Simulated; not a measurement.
Ag4+, configuration [Kr] 4d6.75 4f0.25 (fractional occupations, a model configuration).

Calculated with a radial shooting solver on a logarithmic mesh with Libxc functionals: Dirac Kohn-Sham, LDA (Slater exchange, Perdew-Wang correlation), spin-unpolarised, spherical densities, point nucleus; open shells are shared between the two j in proportion to 2j + 1.

Energy parts (eV):
| part | energy |
|---|---|
| total | -144426.693 |
| kinetic | 151119.966 |
| electron-nucleus | -347868.737 |
| Hartree | 56197.177 |
| exchange-correlation | -3875.099 |

Orbitals (lengths in bohr, moments of r in powers of bohr; r(max) is where P^2 peaks):
orbital      occ.  eigenvalue (eV)     <r^2>   r(max)      <r^4>  small-component weight
1s1/2           2        -25344.60  0.001311  0.02018  4.466e-06                2.96e-02
2s1/2           2        -3783.583   0.02144   0.1142  0.0007927                6.19e-03
2p1/2           2        -3522.414   0.01601  0.08820  0.0005156                6.22e-03
2p3/2           4        -3347.360   0.01734  0.09246  0.0005942                5.96e-03
3s1/2           2        -742.2771    0.1558   0.3332    0.03724                1.74e-03
3p1/2           2        -638.2934    0.1510   0.3193    0.03680                1.69e-03
3p3/2           4        -607.3675    0.1601   0.3293    0.04123                1.62e-03
3d3/2           4        -422.6358    0.1409   0.2717    0.03722                1.51e-03
3d5/2           6        -416.3968    0.1436   0.2745    0.03859                1.49e-03
4s1/2           2        -153.0061    0.9139   0.8180      1.242                4.59e-04
4p1/2           2        -119.6150     1.041   0.8520      1.668                4.06e-04
4p3/2           4        -114.1881     1.103   0.8762      1.871                3.87e-04
4d3/2         2.7         -62.1292     1.645   0.9875      4.624                2.66e-04
4d5/2        4.05         -61.3883     1.676   0.9967      4.798                2.62e-04
4f5/2    0.107143         -19.1923     9.107    2.336      146.9                4.83e-05
4f7/2    0.142857         -19.1820     9.127    2.340      147.4                4.82e-05

The highest occupied level is 4f7/2 at -19.182 eV. Summed over all electrons, <r^2> = 24.66 bohr^2, which gives a Langevin (diamagnetic) susceptibility term of -19.5 x 10^-6 cm^3/mol.

Cost: the run behind this needed 0.1 s (wall time) on one thread (processor not recorded).
